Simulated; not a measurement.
Consider the formal exchange of groups at the Se–Si bond: `C=C(F)[SiH2][SeH]` + `[F][InH][Cl]` → `[F][In]([Cl])[SeH]` + `C=C(F)[SiH3]`.

Isolated molecules relaxed with PBE0-D4/def2-TZVP; ΔE leaves out vibrations. CCSD(T)/CBS adds triple-zeta CCSD(T) − MP2 to the extrapolated MP2 energy (def2 sets, frozen cores). Functionals use def2-TZVPP. B3LYP here is the variant with VWN-RPA as its local correlation; programs differ in this. def2 core potentials past Kr. For In, Se outer-core shells are correlated without core-valence functions, which leaves a few kJ/mol of doubt a bond. Scalar relativity is left out up to krypton. One conformer a species, not always the lowest.

```
             level  ΔE (kJ/mol)  difference from CCSD(T)/CBS
            PBE-D4        -35.4                          6.2
         r2SCAN-D4        -36.9                          4.7
           PBE0-D4        -35.6                          6.0
          B3LYP-D4        -40.7                          0.9
            B2PLYP        -43.8                         -2.2
            r2SCAN        -37.6                          4.0
              PBE0        -37.7                          3.9
             B3LYP        -44.6                         -3.0
    MP2/def2-TZVPP        -41.1                          0.5
   CCSD/def2-TZVPP        -40.9                          0.7
CCSD(T)/def2-TZVPP        -40.5                          1.1
    MP2/def2-QZVPP        -41.7                         -0.1
SCS-MP2/def2-QZVPP        -42.9                         -1.3
      HF/CBS(def2)        -48.7                         -7.1
     MP2/CBS(def2)        -42.2                         -0.6
    CCSD/CBS(def2)        -42.0                         -0.4
       CCSD(T)/CBS        -41.6                            0
```

Largest T1 diagnostic among the species: 0.015.

The D4 term adds +3.8 kJ/mol with B3LYP and +2.1 kJ/mol with PBE0; it sums over pairs of atoms, weighted by their polarisabilities, and B3LYP, whose exchange is more repulsive, gets the larger term. In def2-TZVPP, CCSD(T) changes the Hartree–Fock value by +8.3 kJ/mol (the triples alone add +0.4 kJ/mol) and MP2 changes it by +7.8 kJ/mol.

CCSD(T)/CBS has its own doubt, a few kJ/mol and more with outer-core shells, so smaller differences from it don't rank the levels.

Wall-clock times of runs on species here (4 to 10 atoms): PBE-D4/def2-TZVPP single point (4 runs), 0.9 to 3 s each; PBE0-D4/def2-TZVPP single point (4 runs), 1 to 4 s each; r2SCAN-D4/def2-TZVPP single point (4 runs), 1.7 to 6.5 s each; MP2/def2-QZVPP single point (4 runs), 3.3 to 30 s each; CCSD(T)/def2-TZVPP single point (4 runs), 5.5 s to 4.4 min each; PBE0-D4/def2-TZVP vibrational analysis (3 runs), 14 to 94 s each. They ran on 2 to 4 threads of Arm Neoverse V1 or Arm Neoverse V2 (where recorded). Some hosts were shared, so the times are rough. The program was a development build.
